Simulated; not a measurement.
Reactions of C2H9ClSi2 (`C[SiH](C)[SiH2]Cl`).

Isolated molecules relaxed with PBE0-D4/def2-TZVP; ΔE leaves out vibrations. CCSD(T)/CBS is the MP2 limit (def2-TZVPP, def2-QZVPP) plus CCSD(T) − MP2 in def2-TZVPP, frozen cores. This one scheme is used for every species. Double bonds are as drawn, so ΔE can hold a change between cis and trans. Elements past krypton have def2 core potentials. For Ge, I, Se, Te outer-core shells are correlated without core-valence functions, which leaves a few kJ/mol of doubt a bond. Scalar relativity is left out up to krypton. Each species was taken in one conformer, which may not be the lowest.

Problem. Order these by ΔE at CCSD(T)/CBS, lowest first. (Best estimate.)
A. `C[SiH](C)[SiH2]Cl` + `O[SiH2]N[SiH3]` → `CN([SiH3])[SiH2]O` + `C[SiH2][SiH2]Cl`
B. `C[SiH](C)[SiH2]Cl` + `C[Si](F)(Cl)C#N` → `C[SiH](C)[SiH2]F` + `C[Si](Cl)(Cl)C#N`
C. `C[SiH](C)[SiH2]Cl` + `C[Se]C=N` → `C/N=C\[Se]C` + `C[SiH2][SiH2]Cl`
D. `C[SiH](C)[SiH2]Cl` + `C=NC[TeH]` → `C[SiH2][SiH2]Cl` + `C/C=N\C[TeH]`
E. `C[SiH](C)[SiH2]Cl` + `NC(N)=S` → `CNC(N)=S` + `C[SiH2][SiH2]Cl`
F. `C[SiH](C)[SiH2]Cl` + `Cl[SiH2]S[SiH](Cl)Cl` → `C[SiH](C)S[SiH2]Cl` + `Cl[SiH2][SiH](Cl)Cl`
G. `C[SiH](C)[SiH2]Cl` + `OC[S][GeH3]` → `C[SiH](C)CO` + `Cl[SiH2][S][GeH3]`
H. `C[SiH](C)[SiH2]Cl` + HI → `C[SiH](C)I` + `[SiH3]Cl`

Solution. H (-1.05 eV), G (-0.91 eV), F (-0.08 eV), B (+0.21 eV), D (+0.32 eV), C (+0.53 eV), E (+0.69 eV), A (+0.89 eV).

Largest T1 diagnostic: 0.016, for `NC(N)=S`.

Wall times of runs on species here (2 to 15 atoms): PBE0-D4/def2-TZVPP single point (22 runs), 0.35 to 21 s each on 2 to 4 threads, plus one NVIDIA H100 GPU for 4 of the runs; PBE0-D4/def2-TZVP vibrational analysis (11 runs), 3.6 s to 7.8 min each on 2 to 4 threads, plus one NVIDIA H100 GPU for 2 of the runs. They ran on various AMD EPYC, Arm Neoverse and Intel Xeon processors (where recorded). Some hosts and some GPUs were shared, so the times are rough. The program was a development build.
